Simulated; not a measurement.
Harmonic frequencies (cm⁻¹) at PBE0-D4/def2-TZVP from the program: 75, 162, 189, 207, 370, 405, 407, 555, 569, 690, 826, 865, 968, 999, 1074, 1106, 1164, 1193, 1297, 1335, 1351, 1406, 1469, 1479, 1771, 3046, 3103, 3139, 3179, 3196.

Task: Which molecule is it?
A. `FC1(F)CCC1`
B. `FC/C=C/C(F)F`
C. `C/C=C/C(F)(F)F`
D. `C/C(F)=C/C(F)F`

Result: C.

Wall times of runs on species here: PBE0-D4/def2-TZVP vibrational analysis (4 runs), 2.9 to 4.5 min each. They ran on 4 threads of Arm Neoverse V1 or Arm Neoverse V2 (where recorded). Some shared hosts; development build.
